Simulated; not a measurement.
Rg, configuration [Rn] 5f14 6d10 7d1 (a chosen configuration; the ground configuration is not known). All-electron calculation, scalar-relativistic Kohn-Sham, PBE, spin-polarised, spherical densities, finite nucleus; open shells are filled with parallel spins first (spin-orbit coupling, left out, can overturn this in heavy ions); Fermi nuclear charge, rms radius 6.05 fm (estimated from 0.836 A^(1/3) + 0.57 fm). Program: a radial shooting solver on a logarithmic mesh with Libxc functionals.

Local quantities along the radius. ELF = 1/(1 + alpha^2) is the electron localisation function; alpha = (tau - tau_W)/tau_unif compares the Pauli kinetic energy density with that of the uniform gas (summed over spins); s = |grad rho|/(2 (3 pi^2)^(1/3) rho^(4/3)) is the reduced gradient; 4 pi r^2 rho is in e/bohr. tau is taken from the large components.

r (bohr),ELF,alpha,s,4 pi r^2 rho
0.0004509,1.000,0.01034,1.388,27.62
0.0006412,1.000,0.01287,1.169,40.83
0.000919,1.000,0.01680,0.9961,59.31
0.001307,0.999,0.02299,0.8725,82.76
0.001873,0.999,0.03402,0.7889,111.5
0.002663,0.997,0.05480,0.7461,140.9
0.003787,0.990,0.09968,0.7402,165.0
0.005428,0.956,0.2143,0.7676,174.7
0.007718,0.789,0.5166,0.7961,164.9
0.01106,0.426,1.161,0.7009,147.8
0.01573,0.359,1.336,0.4107,155.4
0.02255,0.637,0.7550,0.2872,202.0
0.03206,0.750,0.5774,0.3943,232.1
0.04558,0.485,1.031,0.4744,198.3
0.06534,0.409,1.203,0.2245,192.8
0.0929,0.693,0.6652,0.2790,230.9
0.1332,0.415,1.188,0.4052,171.8
0.1893,0.535,0.9316,0.1609,170.9
0.2692,0.657,0.7223,0.4197,147.3
0.3859,0.299,1.530,0.3269,72.88
0.5487,0.653,0.7286,0.2905,72.22
0.7865,0.459,1.087,0.4807,40.54
1.118,0.522,0.9565,0.4696,21.74
1.59,0.539,0.9250,0.6529,10.78
2.279,0.316,1.472,1.053,3.609
3.241,0.083,3.330,2.052,0.7508
4.645,0.003,17.30,3.259,0.09686
6.605,0.029,5.772,0.07247,0.08614
9.467,0.090,3.185,0.7855,0.1248
13.46,0.052,4.270,2.506,0.05650
19.14,0.006,12.90,6.863,0.007569
27.43,0.000,119.2,32.92,0.0001880

On this mesh the ELF has minima near r = 0.013, 0.055, 0.16, 0.39, 0.94, 4.6 bohr, which separate the shells, and maxima near 0.032 (0.75), 0.093 (0.69), 0.23 (0.69), 0.55 (0.65), 1.3 (0.57).

Time and hardware: the run behind this needed 0.5 s on one thread of Arm Neoverse V2. The host was shared with other jobs.
